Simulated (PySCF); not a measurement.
C₂H₂BF₂N, SMILES C1B(F)[C@@H](N=1)F.

Geometry: r2SCAN-D4/def2-SVP. The structure was generated by enumeration; whether it is a known compound was not checked.

Two levels are set side by side: TDDFT-PBE/def2-SVPD (PySCF) and TDDFT-ωB97X/def2-SVPD (PySCF). Vertical, same geometry. The lowest singlet is HOMO→LUMO 97 % with PBE and HOMO→LUMO 91 % with the other functional; states are paired by order. Differences are taken from unrounded values.

| quantity | TDDFT-ωB97X |
|---|---|
| lowest singlet excitation (eV) | 4.31 |
| lowest triplet excitation (TDA) (eV) | 3.35 |
| first bright state (f over 0.05) (eV) | 6.91 |
| its oscillator strength | 0.06 |

### Question
What does TDDFT-PBE give, and how far is it from TDDFT-ωB97X? (An estimate is asked for; the answer gives what the named calculation found.)

### Answer

```csv
quantity,TDDFT-PBE,TDDFT-PBE minus TDDFT-ωB97X
lowest singlet excitation (eV),3.99,-0.32
lowest triplet excitation (TDA) (eV),3.05,-0.30
first bright state (f over 0.05) (eV),5.82,-1.09
its oscillator strength,0.06,0.00
```

A lower first singlet is the usual sign of a functional without exact exchange. Differences between two approximate levels are no errors against the true value.

Rough cost on one machine, each run with all the roots and properties that it gave: TDDFT-ωB97X against TDDFT-PBE about 6 times.
